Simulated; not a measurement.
Input:

Input:
```yaml
crystal:
  periodic: [false, false, false]
  atoms:
    - {symbol: Cs, position_ang: [-0.00000000, -0.00000000, -0.98648077]}
    - {symbol: Cl, position_ang: [0.00000000, 0.00000000, 3.19155545]}
basis:
  gaussian:
    orbitals: def2-TZVPD
hamiltonian:
  xc: {name: wB97M-V}
total_charge: 1
magnetization: {spin_polarized: true, initial_magnetization: 1}
output: {forces: true}
```

**Question.** Which total energy does the run end on?

**Answer.** -480.05951 Eh (wB97M-V/def2-TZVPD). The basis has 78 functions.
